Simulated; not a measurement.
Harmonic frequencies (cm⁻¹) at PBE0-D4/def2-TZVP from the program: 108, 144, 263, 264, 372, 506, 679, 695, 714, 922, 932, 948, 968, 1005, 1053, 1148, 1202, 1223, 1413, 1460, 1488, 1505, 2214, 2218, 2271, 2562, 2645, 3031, 3088, 3140.

Problem. Which molecule is it?
A. `CB[SiH2]N`
B. `BN(C)[SiH3]`
C. `CB(N)[SiH3]`
D. `CBN[SiH3]`

Solution. B.

Wall-clock times of runs on species here: PBE0-D4/def2-TZVP vibrational analysis (4 runs), 2.7 to 3.9 min each. They ran on 2 threads of Arm Neoverse V1 or Arm Neoverse V2 (where recorded). Some shared hosts; development build.
